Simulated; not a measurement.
The gradient vanishes at this geometry of PH4 (point group C2v).

```xyz
5

P      0.0000     0.0000     0.3205
H      1.0937     0.0000    -0.6109
H      0.0000     1.6042     0.4506
H     -1.0937     0.0000    -0.6109
H      0.0000    -1.6042     0.4506
```
Charge 0, spin multiplicity 2.

Problem. Is this stationary point a minimum or a saddle point for frozen-core MP2/6-31G, unrestricted? Give the evidence from the Hessian.

Solution. First-order saddle, 655i cm⁻¹. Modes (cm⁻¹): 655i, 779, 844, 1033, 1119, 1121 (the lowest ones). The lowest imaginary mode moves mainly H3, H5. Stepping along it and relaxing lowers the energy by 11.6 kcal/mol: it ends as separated H3P + H (closest contact H2···H3 3.8 Å), SMILES P.[H], and the point group is then Cs (shallow minimum of a very loose contact (lowest mode 30 cm⁻¹)). At the final point <S²> of the reference = 0.75. At the end point: Which piece holds the spin is not read from the run. At the end point: Distances between the pieces and their soft modes are only loosely converged.
